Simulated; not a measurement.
Values are calculated unless marked as measured or tabulated.
U2+, configuration [Rn] 5f4. Code: a radial shooting solver on a logarithmic mesh with Libxc functionals. Model: Dirac Kohn-Sham, PBE, spin-unpolarised, spherical densities, finite nucleus; open shells fill j = l - 1/2 first; Fermi nuclear charge, rms radius 5.8571 fm.

Normalised radial functions P(r) = r R(r) (large component), r in bohr:

r,5d5/2
0.0007332,0.0000
0.0008468,0.0000
0.0009858,0.0000
0.001138,0.0000
0.001325,0.0000
0.001531,0.0000
0.001782,0.0001
0.002058,0.0001
0.002396,0.0002
0.002767,0.0003
0.003221,0.0004
0.00372,0.0006
0.00433,0.0009
0.005001,0.0014
0.005822,0.0021
0.006724,0.0032
0.007828,0.0048
0.00904,0.0070
0.01052,0.0104
0.01215,0.0152
0.01415,0.0223
0.01634,0.0318
0.01902,0.0458
0.02197,0.0639
0.02558,0.0895
0.02954,0.1212
0.03439,0.1636
0.03971,0.2126
0.04623,0.2726
0.05339,0.3343
0.06216,0.3983
0.07178,0.4486
0.08357,0.4770
0.09651,0.4655
0.1124,0.3975
0.1298,0.2709
0.1511,0.0737
0.1745,-0.1552
0.2031,-0.4020
0.2346,-0.5899
0.2731,-0.6811
0.3153,-0.6244
0.3671,-0.3999
0.424,-0.0573
0.4936,0.3747
0.57,0.7676
0.6636,1.0783
0.7664,1.2199
0.8922,1.1961
1.03,1.0420
1.2,0.8030
1.385,0.5647
1.613,0.3478
1.863,0.1962
2.168,0.0942
2.504,0.0410
2.915,0.0145
3.367,0.0045
3.919,0.0011
4.526,0.0002
5.269,0.0000
6.086,0.0000

5d5/2: eigenvalue -103.79 eV, 2 radial nodes at r = 0.159, 0.433 bohr, <r> = 0.900 bohr, 90 % of the charge inside 1.31 bohr.

Run time: the run behind this needed 0.19 s (wall time) on one thread (processor not recorded).
